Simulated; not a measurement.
Problem. The mean radii <r> (bohr) of the occupied orbitals of an atom or ion are listed with their occupations. All-electron calculation, scalar-relativistic Kohn-Sham, BP86, spin-unpolarised, spherical densities, point nucleus. Program: a radial shooting solver on a logarithmic mesh with Libxc functionals.

orbital  occ.      <r>
1s          2  0.01341
2s          2  0.05633
2p          6  0.05269
3s          2   0.1454
3p          6   0.1500
3d         10   0.1365
4s          2   0.3145
4p          6   0.3394
4d         10   0.3520
4f         14   0.3473
5s          2   0.6521
5p          6   0.7344
5d         10   0.8582
6s          2    1.409
6p          6    1.692
5f          3    1.272

Name the element and its charge.

Solution. Z = 93, neptunium, charge +4: Np4+ in [Rn] 5f3. The 1s radius gives Z: for a bare nucleus <r> = (2 gamma + 1)/(2Z) with gamma = sqrt(1 - (Z/c)^2), 0.01327 bohr for Z = 93, and screening makes it slightly larger (0.01341 here). The occupations add up to 89, and the charge is Z minus that.

Time and hardware: the run behind this took 0.29 s (wall time) on one thread (processor not recorded).
